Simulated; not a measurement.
Geometry optimisation, RKS r2SCAN-D4/def2-SVP.

Input file:

```yaml
crystal:
  periodic: [false, false, false]
  atoms:
    - { symbol: "N", position_ang: [-0.7414, 0.8291, 1.2213] }
    - { symbol: Si, position_ang: [0.3038, -0.0294, 0.1208] }
    - { symbol: Br, position_ang: [2.31, -0.5136, 0.9475] }
    - { symbol: O, position_ang: [-0.386, -1.475, -0.4051] }
    - { symbol: Al, position_ang: [-0.4108, -0.5992, -2.0257] }
    - { symbol: H, position_ang: [-1.10534, 1.7154, 0.74619] }
    - { symbol: H, position_ang: [-1.54768, 0.26153, 1.46168] }
    - { symbol: H, position_ang: [0.1805, -0.3078, -3.4883] }
basis:
  gaussian: { orbitals: def2-SVP }
hamiltonian:
  xc: r2scan
  dispersion: d4
relax:
  f_tol: 0.015
  max_steps: 40
output:
  orbitals: {}
```

Launched with:

```bash
$ dft run input.yaml --threads 2 --pin off --max-ram 3072MiB --backend cpu --events-out ev --progress --plain --runs-dir out
```

Question: Where does it end, and by what steps?

Answer: The run ended unconverged. The force dipped under the threshold on the way, but the program's further checks kept it going. After 39 steps the energy has fallen by 1.203 eV; H7 moved furthest, 1.38 Å.

```tsv
step	energy less start (eV)	largest force component (eV/Å)	accepted
0	0.0000	1.822	yes
2	-0.8615	0.551	yes
4	-0.9818	0.337	yes
6	-1.0003	0.188	yes
8	-1.0101	0.366	yes
10	-1.0314	0.497	yes
12	-1.0552	0.417	yes
14	-1.0763	0.203	yes
16	-1.0790	0.027	yes
18	-1.0795	0.015	yes
20	-1.0796	0.228	no
22	-1.0805	0.310	yes
24	-1.0801	1.031	no
26	-1.0969	0.179	yes
28	-1.1199	0.390	yes
30	-1.1703	0.379	yes
32	-1.1843	0.334	yes
34	-1.1698	0.852	no
36	-1.2018	0.080	yes
38	-1.2024	0.050	yes
39	-1.2026	0.022	yes
```

```xyz
8
Properties=species:S:1:pos:R:3
N -0.871 0.712 1.161
Si 0.177 -0.054 0.052
Br 1.875 -0.759 1.341
O -0.537 -1.258 -0.895
Al 0.163 -0.329 -2.234
H -1.716 1.187 0.862
H -0.558 0.998 2.082
H 0.071 -0.615 -3.792
```

Time of the run: 2 min on 2 threads of Intel(R) Xeon(R) Platinum 8488C (Sapphire Rapids) (shared host), peak memory 0.22 GiB.
